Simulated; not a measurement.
`BSC(=N)[SiH3]` + `B[SiH2]O` → `BO[SiH2]B` + `N=C([SiH3])S`  (ligand exchange at a B–S bond)

Computed with an electronic-structure code on PBE0-D4/def2-TZVP structures; ΔE is electronic, products minus reactants. CCSD(T)/CBS adds triple-zeta CCSD(T) − MP2 to the extrapolated MP2 energy (def2 sets, frozen cores). DFT in def2-TZVPP. B3LYP here is the variant with VWN-RPA as its local correlation; programs differ in this. Each species was taken in one conformer, which may not be the lowest.

```tsv
level	ΔE (kcal/mol)
ωB97M-V	-10.8
B2PLYP	-11.7
PBE0	-9.5
B3LYP	-12.4
HF/def2-TZVPP	-15.6
MP2/def2-TZVPP	-9.9
CCSD(T)/def2-TZVPP	-10.5
CCSD/CBS(def2)	-11.2
```

(1) What does CCSD(T)/CBS give? (Estimate.)

Largest T1 diagnostic among the species: 0.015.

Results:

(1) The calculation gave: -10.2 kcal/mol. The listed levels differ from it by -0.6, -1.5, 0.7, -2.2, -5.4, 0.3, -0.3, -1.0 kcal/mol.

In def2-TZVPP, CCSD(T) changes the Hartree–Fock value by +5.2 kcal/mol (the triples alone add +1.0 kcal/mol) and MP2 changes it by +5.7 kcal/mol. The D4 term adds +0.8 kcal/mol with B3LYP and +0.4 kcal/mol with PBE0; it sums over pairs of atoms, weighted by their polarisabilities, and B3LYP, whose exchange is more repulsive, gets the larger term.

CCSD(T)/CBS has its own doubt, a few kJ/mol and more with outer-core shells, so smaller differences from it don't rank the levels.

Wall-clock times of runs on species here (8 to 11 atoms): PBE0-D4/def2-TZVPP single point (4 runs), 2 to 3.2 s each on 2 to 4 threads; PBE0-D4/def2-TZVP vibrational analysis (3 runs), 49 s to 2.2 min each on 2 threads. They ran on various AMD EPYC, Arm Neoverse and Intel Xeon processors. The hosts were shared, so the times are rough. The program was a development build.
